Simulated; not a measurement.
Results of a calculation; reference values are marked as such.
The gold ion Au4+, 75 electrons, occupied as [Kr] 4d10 4f14 5s1.5 5p6 5d7 6s0.5 (fractional occupations, a model configuration).

Code: a radial shooting solver on a logarithmic mesh with Libxc functionals. Model: scalar-relativistic Kohn-Sham, TASK exchange with Perdew-Wang LDA correlation, spin-polarised, spherical densities, finite nucleus; open shells are filled with parallel spins first (spin-orbit coupling, left out, can overturn this in heavy ions); meta-GGA in the generalised Kohn-Sham scheme; Fermi nuclear charge, rms radius 5.4371 fm.

Energy parts (eV):
part                       energy
total                  -517054.07
kinetic                 578186.86
electron-nucleus      -1282235.98
Hartree                 196737.30
exchange-correlation     -9742.24

Orbitals (lengths in bohr, moments of r in powers of bohr; r(max) is where P^2 peaks; r(90%) holds 90 % of the orbital's charge):
1s up: occ. 1; eigenvalue (eV) -80908.66; r(90%) 0.0309; <r^2> 0.0003938; <r^4> 4.260e-07; r(max) 0.01042
1s down: occ. 1; eigenvalue (eV) -80908.50; r(90%) 0.0309; <r^2> 0.0003938; <r^4> 4.260e-07; r(max) 0.01042
2s up: occ. 1; eigenvalue (eV) -14360.49; r(90%) 0.111; <r^2> 0.006004; <r^4> 0.00006247; r(max) 0.06019
2s down: occ. 1; eigenvalue (eV) -14360.00; r(90%) 0.111; <r^2> 0.006004; <r^4> 0.00006247; r(max) 0.06019
2p up: occ. 3; eigenvalue (eV) -12425.28; r(90%) 0.105; <r^2> 0.005053; <r^4> 0.00005069; r(max) 0.04982
2p down: occ. 3; eigenvalue (eV) -12424.86; r(90%) 0.105; <r^2> 0.005053; <r^4> 0.00005069; r(max) 0.04982
3s up: occ. 1; eigenvalue (eV) -3446.458; r(90%) 0.270; <r^2> 0.03872; <r^4> 0.002261; r(max) 0.1697
3s down: occ. 1; eigenvalue (eV) -3446.222; r(90%) 0.270; <r^2> 0.03872; <r^4> 0.002261; r(max) 0.1697
3p up: occ. 3; eigenvalue (eV) -2883.287; r(90%) 0.277; <r^2> 0.03980; <r^4> 0.002485; r(max) 0.1690
3p down: occ. 3; eigenvalue (eV) -2883.029; r(90%) 0.277; <r^2> 0.03980; <r^4> 0.002485; r(max) 0.1690
3d up: occ. 5; eigenvalue (eV) -2278.816; r(90%) 0.260; <r^2> 0.03298; <r^4> 0.001912; r(max) 0.1377
3d down: occ. 5; eigenvalue (eV) -2278.423; r(90%) 0.260; <r^2> 0.03298; <r^4> 0.001912; r(max) 0.1377
4s up: occ. 1; eigenvalue (eV) -800.5468; r(90%) 0.585; <r^2> 0.1876; <r^4> 0.05090; r(max) 0.3831
4s down: occ. 1; eigenvalue (eV) -800.0477; r(90%) 0.585; <r^2> 0.1876; <r^4> 0.05088; r(max) 0.3831
4p up: occ. 3; eigenvalue (eV) -614.8703; r(90%) 0.630; <r^2> 0.2142; <r^4> 0.06802; r(max) 0.4031
4p down: occ. 3; eigenvalue (eV) -614.3670; r(90%) 0.629; <r^2> 0.2140; <r^4> 0.06789; r(max) 0.4031
4d up: occ. 5; eigenvalue (eV) -390.5801; r(90%) 0.685; <r^2> 0.2433; <r^4> 0.09419; r(max) 0.4105
4d down: occ. 5; eigenvalue (eV) -389.9368; r(90%) 0.684; <r^2> 0.2428; <r^4> 0.09365; r(max) 0.4106
5s up: occ. 1; eigenvalue (eV) -170.0043; r(90%) 1.32; <r^2> 0.9560; <r^4> 1.324; r(max) 0.8481
5s down: occ. 0.5; eigenvalue (eV) -167.0802; r(90%) 1.32; <r^2> 0.9510; <r^4> 1.308; r(max) 0.8460
4f up: occ. 7; eigenvalue (eV) -140.7933; r(90%) 0.799; <r^2> 0.3000; <r^4> 0.1844; r(max) 0.3758
4f down: occ. 7; eigenvalue (eV) -139.8286; r(90%) 0.793; <r^2> 0.2964; <r^4> 0.1786; r(max) 0.3757
5p up: occ. 3; eigenvalue (eV) -119.1888; r(90%) 1.52; <r^2> 1.250; <r^4> 2.325; r(max) 0.9478
5p down: occ. 3; eigenvalue (eV) -115.7626; r(90%) 1.51; <r^2> 1.237; <r^4> 2.263; r(max) 0.9449
5d up: occ. 5; eigenvalue (eV) -59.7189; r(90%) 2.00; <r^2> 2.074; <r^4> 6.817; r(max) 1.154
5d down: occ. 2; eigenvalue (eV) -55.3609; r(90%) 1.99; <r^2> 2.052; <r^4> 6.773; r(max) 1.145
6s up: occ. 0.5; eigenvalue (eV) -46.2940; r(90%) 2.91; <r^2> 4.713; <r^4> 31.58; r(max) 1.911

The highest occupied level is 6s up at -46.294 eV. The spin density at the nucleus is 969.9 e/bohr^3 (1s 5.8, 2s -2.4, 3s 1.1, 4s 4.1, 5s 791.2, 6s 170.2). The density falls to 0.001 e/bohr^3 at r = 3.20 bohr. The electron density at the nucleus is 2.311e+06 e/bohr^3 (large components only). Spin moment in Bohr magnetons: 4.

Empty levels of this run are not shown, since the potential may be unsettled where no density lies.

The run behind this needed 0.41 s of wall time on one thread of Arm Neoverse N1. The host was shared with other jobs.
